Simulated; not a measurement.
Input (wB97X/def2-TZVPD):

Input:
```yaml
crystal:
  periodic: [false, false, false]
  atoms:
    - {symbol: Al, position_ang: [0.17390465, 0.26316123, -0.79189867]}
    - {symbol: O, position_ang: [-0.41373852, 1.78565541, -0.95206785]}
    - {symbol: Cl, position_ang: [0.06171458, -1.04154937, 1.05360150]}
basis:
  gaussian:
    orbitals: def2-TZVPD
hamiltonian:
  xc: {name: wB97X}
```

End of the output:

```
integrals: 0.07 GiB planned
746 factors; their error is unknown
integrals: 0.10 GiB planned
189 factors; integrals over basis functions are off by at most 2.0e-4 eV
mean field: 0.52 GiB planned
mean field evaluation 1: about -21157.5620 eV, gradient 7.0e1 eV
mean field evaluation 2: about -21088.9181 eV, gradient 1.7e2 eV
mean field evaluation 4: about -21167.3516 eV, gradient 6.0e0 eV
mean field evaluation 8: about -21167.4267 eV, gradient 1.5e-1 eV
mean field evaluation 16: about -21167.4558 eV, gradient 1.1e-3 eV
mean field -21167.45579257 eV, -777.8896525600 hartree, gradient 3.9e-5 eV, S^2 0.000000; 0 other end points of the search recorded, 0 dependent functions left out
reference -21167.45574884 eV, -777.8896509529 hartree; 19, 19 occupied and 110, 110 virtual orbitals, 746 factors
Total energy: -21167.45574884 eV, -777.8896509529 hartree
```
